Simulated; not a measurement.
Gas-phase electronic energies from the program, PBE0-D4/def2-TZVP geometries. CBS: MP2 limit from def2 TZ/QZ plus the TZ coupled-cluster correction, frozen cores. Functionals use def2-TZVPP. def2 core potentials past Kr. For Sn outer-core shells are correlated without core-valence functions, which leaves a few kJ/mol of doubt a bond. One conformer a species, not always the lowest.

Reaction (redistribution): `C[O][SnH]([SH])[Cl]` + `[NH2][AlH][Cl]` → `[SH][SnH2][Cl]` + `C[O][Al]([NH2])[Cl]`

```json
{"level": "r2SCAN-D4", "ΔE (kJ/mol)": "-102.5"}
{"level": "MP2/def2-SVP", "ΔE (kJ/mol)": "-100.8"}
{"level": "SCS-MP2/def2-TZVPP", "ΔE (kJ/mol)": "-102.7"}
{"level": "MP2/CBS(def2)", "ΔE (kJ/mol)": "-96.1"}
```

Question: What does CCSD(T)/CBS give? (Estimate.)

Answer: the program gave: -96.6 kJ/mol. The listed levels differ from it by -5.9, -4.2, -6.1, 0.5 kJ/mol.

Question: What do rigid-rotor, harmonic-oscillator terms from PBE0-D4/def2-TZVP frequencies (298.15 K, 1 bar) make of the CCSD(T)/CBS value? (Estimate.)

Answer: Computed: ΔZPE = +2.0 kJ/mol, ΔH = -94.9 kJ/mol, ΔS = 3 J/(mol·K), ΔG = -95.9 kJ/mol.

Largest T1 diagnostic among the species: 0.013.

Leaving LDA and LC-ωPBE aside and taking each functional with its dispersion term where it has one, the values, not all of them listed here, spread over 19.2 kJ/mol, from BHLYP-D4 to revPBE-D4. LDA lies −6.1 kJ/mol from PBE without D4. In def2-TZVPP, CCSD(T) changes the Hartree–Fock value by +14.5 kJ/mol (the triples alone add +4.8 kJ/mol) and MP2 changes it by +15.1 kJ/mol. The D4 term adds +4.1 kJ/mol with B3LYP and +2.4 kJ/mol with PBE0; it sums over pairs of atoms, weighted by their polarisabilities, and B3LYP, whose exchange is more repulsive, gets the larger term.

B3LYP here is the variant with VWN-RPA as its local correlation; programs differ in this.

CCSD(T)/CBS has its own doubt, a few kJ/mol and more with outer-core shells, so smaller differences from it don't rank the levels.

Wall-clock times of runs on species here (6 to 10 atoms): revPBE-D4/def2-TZVPP single point (4 runs), 1.5 to 9 s each; BHLYP-D4/def2-TZVPP single point (4 runs), 1.1 to 3 s each; PBE0-D4/def2-TZVPP single point (4 runs), 1.1 to 2.8 s each; CCSD(T)/def2-SVP single point (4 runs), 0.5 to 6 s each; PBE0-D4/def2-TZVP relaxation (4 runs), 20 to 74 s each; PBE0-D4/def2-TZVP vibrational analysis (4 runs), 23 s to 2.4 min each. They ran on 2 to 4 threads of Arm Neoverse V1 (where recorded). Some hosts were shared, so the times are rough. The program was a development build.
